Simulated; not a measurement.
The structure below was handed to an optimiser as a first guess. F3Si (intended: SMILES F[Si](F)F), all coordinates scaled by 0.88.

```xyz
4

F      1.2783    -0.0070    -0.1168
Si    -0.0096     0.0077     0.4297
F     -0.6347     1.1059    -0.1699
F     -0.6340    -1.1065    -0.1430
```
Charge 0, spin multiplicity 2.

Question: Describe the outcome of relaxing it with r2SCAN/def2-TZVP, unrestricted.

Answer: After 8 energy evaluations the energy has fallen by 68.0 kcal/mol and the intended bonds are there. The end point (C3v): minimum.

Final geometry:
```xyz
4

F      1.4803    -0.0039    -0.1115
Si    -0.0089     0.0053     0.4268
F     -0.7335     1.2789    -0.1736
F     -0.7379    -1.2803    -0.1417
```

At the end point <S²> = 0.75. Bonds are judged by distance (1.2 times the sum of covalent radii, 1.32 for bridging hydrogen, 1.5 where pieces are held stiffly; atoms across a flat four-ring of two O, N, S or halogen bridges, and doubly bridged s-block atoms, are not joined).

The first relaxation and Hessian took around 100 core-seconds (rough).
